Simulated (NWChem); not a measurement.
# B2H6; SMILES of its parts B.B

```xyz
8

B      0.0000     0.8812     0.0000
B      0.0000    -0.8812     0.0000
H      0.0000     0.0000     0.9937
H      1.0513     1.4670     0.0000
H     -1.0513     1.4670     0.0000
H      0.0000     0.0000    -0.9937
H      1.0513    -1.4670     0.0000
H     -1.0513    -1.4670     0.0000
```
Atoms are numbered in this order, from 1.

Results from NWChem. Coordinates come from a PBE0/def2-SVP optimisation. Isotropic polarisability at PBE0/aug-cc-pVDZ. A Cauchy series cut after its second term is a line in ω².

| row | ω² (10⁻³ Ha²) | α (bohr³) |
|---|---|---|
| static | 0.00 | 34.63 |
| 1065 nm | 1.83 | 34.90 |
| 589 nm | 5.98 | withheld |
| 400 nm | 12.97 | 36.69 |

Fit a straight line of the last column on the one before it, predict the withheld value, and compare with the run.


1. Means of the 3 shown rows: x = 4.933, y = 35.407. Slope Σ(x − x̄)(y − ȳ)/Σ(x − x̄)² = 15.72/98.56 = 0.1595; intercept 34.620.
2. The shown rows scatter about the line by 0.009 (root mean square); the largest residual is -0.01, at 1065 nm.
3. At x = 5.98 (589 nm; inside the shown range) the line gives 35.57.
4. The run gives 35.54, -0.03 from the line. The intercept estimates α(0), and the slope, 160 bohr³/Ha², the next Cauchy moment.
